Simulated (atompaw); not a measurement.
# Re: PAW (atompaw) pseudisation with PBEsol, scalar-relativistic reference atom.

atompaw 4.2.0.5 input, output lines left out:

```
Re 75
GGA-PBESOL scalarrelativistic loggrid 2001 logderivrange -8 5 326
6 6 5 4 0 0
6 0 1.5
6 1 0
5 2 5.5
0 0 0
c
c
c
c
v
v
c
c
c
v
v
c
c
v
v
3
2.50 2.25 1.85 1.50
n
n
y
3.35
n
y
-1.55
n
custom rrkj vanderbiltortho gaussian
4 0 troulliermartins
1.95
2.50
2.15
2.50
2.50
2.50
0.65
0.65
```

All-electron outer shells of the reference configuration (PBEsol, scalar-relativistic, ld1.x):

| shell | level (eV) | outermost node (bohr) | outermost maximum (bohr) |
| --- | --- | --- | --- |
| 4p | -445.72 | 0.23 | 0.43 |
| 4d | -254.01 | 0.21 | 0.44 |
| 5s | -84.17 | 0.52 | 0.93 |
| 5p | -45.98 | 0.56 | 1.06 |
| 4f | -41.19 | – | 0.41 |
| 6s | -5.64 | 1.24 | 2.57 |
| 5d | -4.68 | 0.62 | 1.43 |
| 6p | -1.15 | 1.49 | 3.70 |

Task: What does a ghost test show?

Result: No extra level below or beside the all-electron valence levels (s, p, d, f tested).

Task: Is the overlap operator S = 1 + Σ q|β⟩⟨β| positive definite (Bessel basis up to 400 Ry)?

Result: Yes: its lowest eigenvalue is 0.34 (s channel).

The atompaw run behind this took 36 s of wall time on one thread (processor not recorded).
